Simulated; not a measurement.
Input:

Input:
```yaml
crystal:
  periodic: [false, false, false]
  atoms:
    - {symbol: Y, position_ang: [0.84788866, 0.23586021, 0.20372059]}
    - {symbol: Br, position_ang: [-0.61816569, 1.49832956, -1.39365175]}
    - {symbol: Br, position_ang: [-0.32662452, -1.76114521, 1.16664881]}
basis:
  gaussian:
    orbitals: def2-TZVPP
hamiltonian:
  xc: pbe
total_charge: 1
magnetization: {spin_polarized: false}
correlation: {method: rpa, electrons: outside_noble_gas}
```

**Question.** Predict the final energy.

**Answer.** -5183.22294 Eh (RPA@PBE/def2-TZVPP). The basis has 152 functions.

The spin state was set by rule; other spins were not relaxed.
